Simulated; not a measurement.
Ideal-gas functions of H2KN, SMILES `[NH2][K]` at 500 K and 1 bar, from a frequency run at PBE0-D4/def2-TZVP.

Molar mass 55.12 g/mol, point group C2v (symmetry number 2), electronic degeneracy 1, moments of inertia 1.281, 69.857, 71.138 u Å². Harmonic wavenumbers (cm⁻¹, unscaled): 262, 310, 402, 1538, 3461, 3540.

Use S(trans) = R[1.5 ln M + 2.5 ln T − 1.1517]; rotational temperatures θ = 24.2544 K / I; S(rot) = R[ln(√π/σ · √(T³/θAθBθC)) + 1.5]; for each mode x = 1.438777 ν̃/T, S = R[x/(eˣ − 1) − ln(1 − e⁻ˣ)] and H = RT x/(eˣ − 1); 1 cm⁻¹ = 0.0119627 kJ/mol; R = 8.31446 J/(mol·K).

Task: By hand: the entropy, in J/(mol·K).

Result: Translation 169.6. Rotation: θ = 18.934, 0.3472, 0.3409 K, giving 85.6. Vibration, mode by mode: 10.86, 9.53, 7.55, 0.55, 0.00, 0.00, in all 28.5. Electronic 0.0. Sum 283.7 J/(mol·K).

Task: By hand: H − E and G − E in kJ/mol, counted from the electronic energy.

Result: Zero-point energy ½ × 9513 × 0.0119627 = 56.9; thermal vibration 7.8; translation, rotation and pV give 4 RT = 16.6. H − E = 81.3 kJ/mol, and G − E = 81.3 − 500 × 283.7/1000 = -60.5 kJ/mol.

Vibration gives 10 % of the entropy.

Wall-clock times of runs on this molecule (4 atoms): PBE0-D4/def2-TZVP relaxation, 9 s; PBE0-D4/def2-TZVP vibrational analysis, 18 s. They ran on 2 threads (processor not recorded). The program was a development build.
